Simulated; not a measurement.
Reactions of BFH₄OSn, SMILES `O[BH][SnH2][F]`.

Gas-phase electronic energies from the program, PBE0-D4/def2-TZVP geometries. CBS: MP2 limit from def2 TZ/QZ plus the TZ coupled-cluster correction, frozen cores. This one scheme is used for every species. Double bonds are as drawn, so ΔE can hold a change between cis and trans. def2 core potentials past Kr. For Ge, Sn outer-core shells are correlated without core-valence functions, which leaves a few kJ/mol of doubt a bond. Scalar relativity is left out up to krypton. One conformer a species, not always the lowest. Close contacts that the SMILES don't draw, and that count in the energies: S···B 2.14 Å in `BCSBO`.

```json
{"reaction": "`O[BH][SnH2][F]` + HCl → `OBCl` + `[F][SnH3]`", "HF/CBS(def2) (kJ/mol)": "-119", "MP2/CBS(def2) (kJ/mol)": "-90"}
{"reaction": "`O[BH][SnH2][F]` + `BC` → `B[CH2][SnH2][F]` + `BO`", "HF/CBS(def2) (kJ/mol)": "-16", "MP2/CBS(def2) (kJ/mol)": "-18"}
{"reaction": "`O[BH][SnH2][F]` + `C#C` → `C#[C][SnH2][F]` + `BO`", "HF/CBS(def2) (kJ/mol)": "-37", "MP2/CBS(def2) (kJ/mol)": "-14"}
{"reaction": "`O[BH][SnH2][F]` + `CB(F)[SiH3]` → `OBB(F)[SiH3]` + `[CH3][SnH2][F]`", "HF/CBS(def2) (kJ/mol)": "45", "MP2/CBS(def2) (kJ/mol)": "63"}
{"reaction": "`O[BH][SnH2][F]` + `BCS` → `BCSBO` + `[F][SnH3]`", "HF/CBS(def2) (kJ/mol)": "-76", "MP2/CBS(def2) (kJ/mol)": "-104"}
{"reaction": "`O[BH][SnH2][F]` + `C/C=[N]\\[GeH3]` → `OB/C=[N]/[GeH3]` + `[CH3][SnH2][F]`", "HF/CBS(def2) (kJ/mol)": "-36", "MP2/CBS(def2) (kJ/mol)": "-21"}
{"reaction": "`O[BH][SnH2][F]` + `C[SiH3]` → `OBC[SiH3]` + `[F][SnH3]`", "HF/CBS(def2) (kJ/mol)": "-29", "MP2/CBS(def2) (kJ/mol)": "-7"}
{"reaction": "`O[BH][SnH2][F]` + NH₃ → `NBO` + `[F][SnH3]`", "HF/CBS(def2) (kJ/mol)": "-140", "MP2/CBS(def2) (kJ/mol)": "-105"}
{"reaction": "`O[BH][SnH2][F]` + `[CH3][AlH2]` → `[F][SnH3]` + `[CH3][AlH][BH]O`", "HF/CBS(def2) (kJ/mol)": "39", "MP2/CBS(def2) (kJ/mol)": "63"}
{"reaction": "`O[BH][SnH2][F]` + `C=CSC` → `[CH3][SnH2][F]` + `C=CSBO`", "HF/CBS(def2) (kJ/mol)": "-110", "MP2/CBS(def2) (kJ/mol)": "-106"}
```

Question: Give the CCSD(T)/CBS values in the same order. (Estimate.)

Answer: The calculation gave: -87, -13, -10, 60, -95, -20, -7, -104, 55, -102 kJ/mol.

Largest T1 diagnostic: 0.015, for `OBB(F)[SiH3]`.

Wall times of runs on species here (2 to 11 atoms): PBE0-D4/def2-TZVP relaxation (24 runs), 0.65 s to 4.4 min each; PBE0-D4/def2-TZVP vibrational analysis (18 runs), 1.5 s to 3.4 min each. They ran on 2 to 4 threads of various AMD EPYC, Arm Neoverse and Intel Xeon processors (where recorded). Some hosts were shared, so the times are rough. The program was a development build.
